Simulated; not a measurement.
Reactions of `C[SiH2][SnH3]`.

Computed with an electronic-structure code on PBE0-D4/def2-TZVP structures; ΔE is electronic, products minus reactants. CCSD(T)/CBS is the MP2 limit (def2-TZVPP, def2-QZVPP) plus CCSD(T) − MP2 in def2-TZVPP, frozen cores. This one scheme is used for every species. Triplets are unrestricted, without spin–orbit coupling. def2 core potentials past Kr. For Mg, Sn outer-core shells are correlated without core-valence functions, which leaves a few kJ/mol of doubt a bond. Each species was taken in one conformer, which may not be the lowest.

(1) Order these by ΔE at CCSD(T)/CBS, lowest first. (An estimate is asked.)
A. `C[SiH2][SnH3]` + NH₃ → `N[SiH2][SnH3]` + CH₄
B. `C[SiH2][SnH3]` + `[OH][Mg][O][SiH3]` → `C[O][Mg][O][SiH3]` + `[SiH3][SnH3]`
C. `C[SiH2][SnH3]` → `[CH2]` (triplet) + `[SiH3][SnH3]`
D. `C[SiH2][SnH3]` + H₂S → `S[SiH2][SnH3]` + CH₄

Largest T1 diagnostic: 0.013, for `[SiH3][SnH3]`.

Results:

(1) D (-63.1 kJ/mol), A (-43.7 kJ/mol), B (+98.1 kJ/mol), C (+475.1 kJ/mol).

Wall times of runs on species here: PBE0-D4/def2-TZVP vibrational analysis (10 runs), 1.7 s to 3.2 min each. They ran on 2 to 4 threads of various AMD EPYC and Arm Neoverse processors (where recorded). Some shared hosts; development build.
